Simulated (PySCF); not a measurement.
# `COC(=O)[C@@H]([SiH3])C#C[SiH2]F`: 4 charge schemes on one density

C5H9FO2Si2.
Geometry (GFN2-xTB, Å), atoms numbered from 1 in this order:
```
atom  x, y, z in Å
C1    -3.4174    1.0455    0.3671
O2    -2.2909    0.2935    0.7919
C3    -1.1829    0.4069    0.0347
O4    -1.1187    1.0991   -0.9466
C5    -0.1145   -0.5030    0.5481
Si6   -0.3815   -2.1920   -0.3530
C7     1.2069   -0.0168    0.2600
C8     2.3208    0.3679    0.0040
Si9    4.0171    0.9566   -0.3902
F10    4.9185    0.7173    0.9268
H11   -3.6319    0.8454   -0.6847
H12   -3.2288    2.1140    0.4893
H13   -4.2473    0.7328    0.9959
H14   -0.2474   -0.6451    1.6227
H15    0.6712   -3.0812    0.1337
H16   -0.2763   -1.9707   -1.7917
H17   -1.7105   -2.6761    0.0221
H18    4.0689    2.3916   -0.6243
H19    4.6349    0.1236   -1.4133
```

Density: PBE0/pcSseg-1 (PySCF); schemes: Mulliken, IAO, Hirshfeld and ESP-fitted. One conformer (not necessarily the lowest) at the GFN2-xTB geometry, without solvent, vibrations or thermal averaging.

Problem. Atoms with like bonding are taken together and averaged. At which atom do the 4 schemes differ most?

Solution. At Si9: from +0.448 (Hirshfeld) to +1.118 e (IAO), 0.670 e apart.

Problem. Do the Mulliken, IAO, Hirshfeld and ESP-fitted schemes agree on where the charge is lowest?

Solution. The schemes don't all agree: Mulliken C5 (-0.592); IAO F10 (-0.542); Hirshfeld O4 (-0.251); ESP-fitted O4 (-0.538).

Problem. For which atoms does the sign change between the 4 schemes (beyond +0.03 e in one, beyond −0.03 e in another)?

Solution. For none.

Problem. Tabulate the Mulliken, IAO, Hirshfeld and ESP-fitted charges.

Solution. In e; atoms taken as equivalent share a row and are averaged (×n: the atom named and its like, n in all):

| atom | environment | Mulliken | IAO | Hirshfeld | ESP-fitted |
| --- | --- | --- | --- | --- | --- |
| C1 | methoxy carbon | -0.029 | -0.214 | -0.035 | -0.181 |
| O2 | ester single-bonded oxygen | -0.472 | -0.348 | -0.099 | -0.382 |
| C3 | ester carbonyl carbon | +0.513 | +0.521 | +0.210 | +0.845 |
| O4 | ester carbonyl oxygen | -0.392 | -0.456 | -0.251 | -0.538 |
| C5 | sp3 carbon bound to silicon | -0.592 | -0.435 | -0.101 | -0.478 |
| Si6 | SiH3 silicon | +0.554 | +0.646 | +0.338 | +0.382 |
| C7 | alkyne carbon | +0.337 | +0.020 | -0.017 | +0.110 |
| C8 | alkyne carbon | -0.550 | -0.395 | -0.172 | -0.365 |
| Si9 | fluorine-bound silicon | +0.906 | +1.118 | +0.448 | +0.721 |
| F10 | silicon-bound fluorine | -0.428 | -0.542 | -0.211 | -0.312 |
| H11/H12/H13 | methyl hydrogen | +0.124 | +0.158 | +0.052 | +0.130 |
| H14 | methine hydrogen | +0.200 | +0.198 | +0.065 | +0.210 |
| H15/H16/H17 | Si–H hydrogen | -0.056 | -0.103 | -0.065 | -0.062 |
| H18 | Si–H hydrogen | -0.123 | -0.137 | -0.065 | -0.103 |
| H19 | Si–H hydrogen | -0.130 | -0.141 | -0.069 | -0.109 |

Mean size of the charges over all atoms: IAO 0.313 e, Mulliken 0.304 e, ESP-fitted 0.280 e, Hirshfeld 0.128 e. Each set sums to the total charge, 0, to within 0.001 e. The ESP scheme is a least-squares fit of atom-centred charges to the potential on four shells outside the van der Waals surface, with the total charge fixed.

Some averages cover members that differ in this geometry: H15/H16/H17, Mulliken -0.068 to -0.040; H15/H16/H17, ESP-fitted -0.078 to -0.052 e.

Problem. Sum the charges by element, for elements with more than one atom.

Solution. 
```tsv
element	atoms	Mulliken	IAO	Hirshfeld	ESP-fitted
C	5	-0.322	-0.502	-0.115	-0.070
O	2	-0.863	-0.804	-0.350	-0.921
Si	2	+1.461	+1.764	+0.786	+1.102
H	9	+0.152	+0.084	-0.111	+0.200
```

Problem. How closely do the schemes follow one another over all atoms?

Solution. Correlation coefficient and root-mean-square difference: IAO with Hirshfeld 0.98, 0.242 e; Mulliken with IAO 0.95, 0.121 e; Mulliken with ESP-fitted 0.94, 0.134 e; IAO with ESP-fitted 0.93, 0.148 e; Mulliken with Hirshfeld 0.91, 0.241 e; Hirshfeld with ESP-fitted 0.90, 0.219 e.

The PBE0/pcSseg-1 NMR shielding run behind this (19 atoms in its input) needed 88 s of wall time on one thread of Arm Neoverse N1, with a peak memory of 1 GiB. The host was shared, so the time is rough.
